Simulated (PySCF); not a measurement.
CH₄F₂OSi. Atoms are numbered in the order given.

```xyz
9

Si     0.5671     0.4105     0.0000
F      1.0185    -0.4606    -1.2807
F      1.0185    -0.4606     1.2807
O     -1.0466     0.6344     0.0000
C     -2.0347    -0.3840     0.0000
H      1.2339     1.7164     0.0000
H     -1.9511    -1.0203    -0.8975
H     -3.0232     0.0966     0.0000
H     -1.9511    -1.0203     0.8975
```

Geometry optimised at r2SCAN-D4/def2-SVP. One conformer was computed; it need not be the lowest.

All values below come from ωB97X/def2-TZVP run with PySCF.

ESP charges are fitted to the potential on shells at 1.4 to 2.0 van der Waals radii. Atomic charges (e):

```json
[
 {"atom": "Si1", "meta-Löwdin": "1.50", "IAO": "1.65", "Mulliken": "0.82", "Löwdin": "-0.03", "ESP fit": "0.77"},
 {"atom": "F2", "meta-Löwdin": "-0.50", "IAO": "-0.54", "Mulliken": "-0.32", "Löwdin": "0.00", "ESP fit": "-0.27"},
 {"atom": "F3", "meta-Löwdin": "-0.50", "IAO": "-0.54", "Mulliken": "-0.32", "Löwdin": "0.00", "ESP fit": "-0.27"},
 {"atom": "O4", "meta-Löwdin": "-0.62", "IAO": "-0.66", "Mulliken": "-0.36", "Löwdin": "[?]", "ESP fit": "-0.32"},
 {"atom": "C5", "meta-Löwdin": "-0.11", "IAO": "-0.19", "Mulliken": "-0.18", "Löwdin": "-0.34", "ESP fit": "-0.29"},
 {"atom": "H6", "meta-Löwdin": "-0.12", "IAO": "-0.16", "Mulliken": "-0.03", "Löwdin": "[?]", "ESP fit": "-0.07"},
 {"atom": "H7", "meta-Löwdin": "0.11", "IAO": "0.14", "Mulliken": "0.13", "Löwdin": "[?]", "ESP fit": "0.15"},
 {"atom": "H8", "meta-Löwdin": "0.13", "IAO": "0.16", "Mulliken": "0.13", "Löwdin": "[?]", "ESP fit": "0.15"},
 {"atom": "H9", "meta-Löwdin": "0.11", "IAO": "0.14", "Mulliken": "0.13", "Löwdin": "[?]", "ESP fit": "0.15"}
]
```

### Question
Complete the blanks. (Estimate from the structure and the level; the computed values follow.)

### Answer

- O4, Löwdin: 0.07
- H6, Löwdin: -0.04
- H7, Löwdin: 0.11
- H8, Löwdin: 0.11
- H9, Löwdin: 0.11

### Question
Give the Mayer and Wiberg (Löwdin basis) orders of the bonds. (Estimate from the structure and the level; the computed values follow.)

### Answer

```json
[
 {"bond": "Si1–F2", "Mayer": "1.11", "Wiberg": "1.71"},
 {"bond": "Si1–F3", "Mayer": "1.11", "Wiberg": "1.71"},
 {"bond": "Si1–O4", "Mayer": "1.23", "Wiberg": "1.63"},
 {"bond": "O4–C5", "Mayer": "0.91", "Wiberg": "1.48"},
 {"bond": "Si1–H6", "Mayer": "0.97", "Wiberg": "0.93"},
 {"bond": "C5–H7", "Mayer": "0.97", "Wiberg": "0.94"},
 {"bond": "C5–H8", "Mayer": "0.97", "Wiberg": "0.94"},
 {"bond": "C5–H9", "Mayer": "0.97", "Wiberg": "0.94"}
]
```
